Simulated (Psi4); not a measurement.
Here is a job for Psi4.
```
memory 2 GB

molecule mol {
0 1
Si   -0.941940    0.729472   -0.040369
O    -2.141178   -0.176633   -0.627693
N     0.492131   -0.239868   -0.036500
C     1.596517   -0.484344    0.322681
O     2.669927   -0.801852    0.613509
H    -0.635651    1.874032   -0.893480
H    -1.371608    1.023422    1.314377
H    -2.059592   -0.697048   -1.422849
}

set {
  basis sto-3g
  reference rhf
  freeze_core true
}

energy('mp2')
print_variables()
```

**Question.** Give the nuclear repulsion energy at the level MP2/STO-3G run with Psi4 1.11.

**Answer.** 206.1826 Eh

**Question.** What number of basis functions does MP2/STO-3G give?

**Answer.** 32

**Question.** Predict the MP2 correlation energy from MP2/STO-3G.

**Answer.** -0.2605 Eh

**Question.** What total energy does MP2/STO-3G give?

**Answer.** -526.4404 Eh
